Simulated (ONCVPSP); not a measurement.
**Ra (Z = 88), ONCV: configuration errors across variants**

```
Element                 : radium (Ra)
Generator               : ONCVPSP 4.0.1
Type                    : optimised norm-conserving Vanderbilt (ONCV)
Functional              : LDA (Perdew-Zunger)
Relativity              : scalar-relativistic
Frozen core             : [Xe] 4f14 5d10
Valence charge          : 10
Reference configuration : 6s2 6p6 7s2
Partial waves           : 6s+7s: rc 2.95 bohr, ncon 5, nbas 9, qcut 4.5 1/bohr, 2 projectors; 6p: rc 2.10 bohr, ncon 3, nbas 7, qcut 4.5 1/bohr, 2 projectors, debl 3.1 Ha; d scattering state at 0.13 Ha: rc 3.05 bohr, ncon 4, nbas 8, qcut 3.7 1/bohr, 2 projectors, debl 1.1 Ha
Local potential         : polynomial inside 1.65 bohr (lpopt 5, dvloc0 0 Ha)
Core correction         : Teter function, fcfact 5.75, rcfact 1.55
```

In the d channel the program set the typed energies aside and used 0.050, 1.150 Ha.

All-electron excitation energies from the reference (eV): (1) 6s2 6p6 7s1 5.646; (2) 6s2 6p6 7s0 16.002; (3) 6s2 6p6 7s1.5 2.255; (4) 6s2 6p6 6d0.5 7s1.5 0.999.

2 further variants failed, have other tests or another functional or relativity, and are left out.

A true bound ghost makes a file unfit for plane-wave use even where its test errors are small: the radial tests pick states by their node count and pass the ghost by.

Errors AE − PS in meV (a dash: test not solved or not reliable):

| change | (1) | (2) | (3) | (4) | bound ghosts | GHOST(+) flags above zero |
| --- | --- | --- | --- | --- | --- | --- |
| base | -1.8 | -9.9 | -0.5 | -2.6 | s | p |
| local potential polynomial inside 1.65 bohr (lpopt 5, dvloc0 9 Ha) | -3.0 | -16 | -0.7 | -4.3 | s | s |
| core correction Teter function, fcfact 4.4, rcfact 1.55 | -1.6 | -8.8 | -0.5 | -2.5 | s | p |
| all radii but the core radius scaled by about 0.75 (s 2.22, p 1.58, d 2.30 bohr); local potential polynomial inside 1.24 bohr (lpopt 5, dvloc0 0 Ha) | -1.5 | -7.5 | -0.5 | -2.3 | s | p, d |
| core correction Teter function, fcfact 5.75, rcfact 1.14 | -1.3 | -5.1 | -0.4 | -2.0 | s | p |
| local potential polynomial inside 2.05 bohr (lpopt 5, dvloc0 0 Ha) | -1.7 | -10 | -0.5 | -2.6 | none | s, p |

(1) Give the same row for: s: qcut 3.1.

## Answers

(1) -2.5, -14, -0.7, -3.1; bound ghosts: s; GHOST(+) flags above zero: p.

Time and hardware: 7 timed runs behind this took 4.1 to 4.6 s of wall time each (median 4.4 s), on one thread (processor not recorded).
